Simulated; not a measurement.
Reactions of CH4ClFSi, SMILES `C[SiH](F)Cl`.

Gas-phase electronic energies from the program, PBE0-D4/def2-TZVP geometries. CCSD(T)/CBS is the MP2 limit (def2-TZVPP, def2-QZVPP) plus CCSD(T) − MP2 in def2-TZVPP, frozen cores. This one scheme is used for every species. Functionals use def2-TZVPP. B3LYP here is the variant with VWN-RPA as its local correlation; programs differ in this. Elements past krypton have def2 core potentials. For Br, Ge, In, Se outer-core shells are correlated without core-valence functions, which leaves a few kJ/mol of doubt a bond. Scalar relativity is left out up to krypton. One conformer a species, not always the lowest.

| reaction | ωB97X-V (kcal/mol) | MP2/CBS(def2) (kcal/mol) | B3LYP-D4 (kcal/mol) |
| --- | --- | --- | --- |
| `C[SiH](F)Cl` + `N=C(O)F` → `C/N=C(/O)F` + `F[SiH2]Cl` | 20.2 | 21.4 | 20.1 |
| `C[SiH](F)Cl` + `F[CH2][AlH][Br]` → `C[SiH](Cl)CF` + `[F][AlH][Br]` | -11.7 | -12.8 | -11.6 |
| `C[SiH](F)Cl` + `[F][Ge]([F])([F])[SeH]` → `C[Si](F)(Cl)[SeH]` + `[F][GeH]([F])[F]` | -2.3 | -3.8 | -1.9 |
| `C[SiH](F)Cl` + `F[Si](F)(Cl)[NH][GeH2][Cl]` → `F[SiH](Cl)[NH][GeH2][Cl]` + `C[Si](F)(F)Cl` | -1.2 | -1.4 | -1.2 |
| `C[SiH](F)Cl` + diethyl ether → `CCO[Si](C)(F)Cl` + ethane | -45.4 | -48.3 | -46.8 |
| `C[SiH](F)Cl` + `[NH2][In]([Br])[Br]` → `C[Si](F)(Cl)Br` + `[NH2][InH][Br]` | 6.5 | 7.1 | 7.0 |
| `C[SiH](F)Cl` + NH₃ → `N[SiH](F)Cl` + CH₄ | -15.7 | -16.1 | -16.3 |
| `C[SiH](F)Cl` + `NC[SiH](N)F` → `C[SiH](Cl)CN` + `N[SiH](F)F` | -1.4 | -2.5 | -1.5 |
| `C[SiH](F)Cl` + H₂ → `F[SiH2]Cl` + CH₄ | -2.8 | -1.4 | -3.1 |
| `C[SiH](F)Cl` + `O[Si]1([O][AlH2])CN1` → `C[Si](F)(Cl)[O][AlH2]` + `O[SiH]1CN1` | -4.7 | -4.8 | -5.0 |

**Question.** Give the CCSD(T)/CBS values in the same order. (Estimate.)

**Answer.** The program gave: 20.7, -12.2, -2.9, -1.2, -46.8, 7.5, -15.6, -2.2, -2.5, -4.7 kcal/mol.

Largest T1 diagnostic: 0.013, for `N=C(O)F`.

Wall times of runs on species here (2 to 15 atoms): PBE0-D4/def2-TZVPP single point (29 runs), 0.05 to 10 s each on 2 to 4 threads, plus one NVIDIA H100 GPU for 3 of the runs; PBE0-D4/def2-TZVP vibrational analysis (22 runs), 0.15 s to 7.3 min each on 2 to 4 threads. They ran on various AMD EPYC, Arm Neoverse and Intel Xeon processors (where recorded). Some hosts and some GPUs were shared, and the program was a development build.
